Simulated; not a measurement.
Gd39+, configuration [Ne] 3s2 3p5 3d8 (not the ground configuration).

Calculated with a radial shooting solver on a logarithmic mesh with Libxc functionals: Dirac Kohn-Sham, PBE, spin-unpolarised, spherical densities, finite nucleus; open shells are shared between the two j in proportion to 2j + 1; Fermi nuclear charge, rms radius 5.1569 fm.

Energy parts (eV):
part                      energy
total                 -277502.37
kinetic                304517.50
electron-nucleus      -629979.61
Hartree                 52920.57
exchange-correlation    -4960.83

Orbitals (lengths in bohr, moments of r in powers of bohr; <r^-3> diverges for s and p1/2; r(max) is where P^2 peaks):
\begin{tabular}{lrrrrr}
orbital & occ. & eigenvalue (eV) & r(max) & <r^-3> & <r^2> \\ \hline
1s1/2 & 2 & -51965.73 & 0.01392 & - & 0.0006546 \\
2s1/2 & 2 & -10117.43 & 0.07900 & - & 0.01012 \\
2p1/2 & 2 & -9716.419 & 0.05965 & - & 0.007339 \\
2p3/2 & 4 & -9013.872 & 0.06544 & 10000 & 0.008549 \\
3s1/2 & 2 & -3517.879 & 0.2198 & - & 0.06327 \\
3p1/2 & 1.66667 & -3350.282 & 0.2066 & - & 0.05822 \\
3p3/2 & 3.33333 & -3192.921 & 0.2180 & 2324 & 0.06411 \\
3d3/2 & 3.2 & -2916.776 & 0.1714 & 397.2 & 0.04955 \\
3d5/2 & 4.8 & -2881.171 & 0.1745 & 353.6 & 0.05114 \\
4s1/2 & 0 & -1747.077 & 0.4601 & - & 0.2403 \\
4p1/2 & 0 & -1676.435 & 0.4549 & - & 0.2372 \\
4p3/2 & 0 & -1622.181 & 0.4722 & 815.8 & 0.2536 \\
4d3/2 & 0 & -1511.275 & 0.4509 & 138.7 & 0.2389 \\
4d5/2 & 0 & -1498.912 & 0.4557 & 122.9 & 0.2434 \\
4f5/2 & 0 & -1384.578 & 0.3701 & 32.20 & 0.1977 \\
4f7/2 & 0 & -1380.890 & 0.3718 & 31.42 & 0.1993 \\
\end{tabular}

The highest occupied level is 3d5/2 at -2881.2 eV. The density falls to 0.001 e/bohr^3 at r = 0.75 bohr.

Run time: the calculation behind this needed 0.1 s of wall time on one thread (processor not recorded).
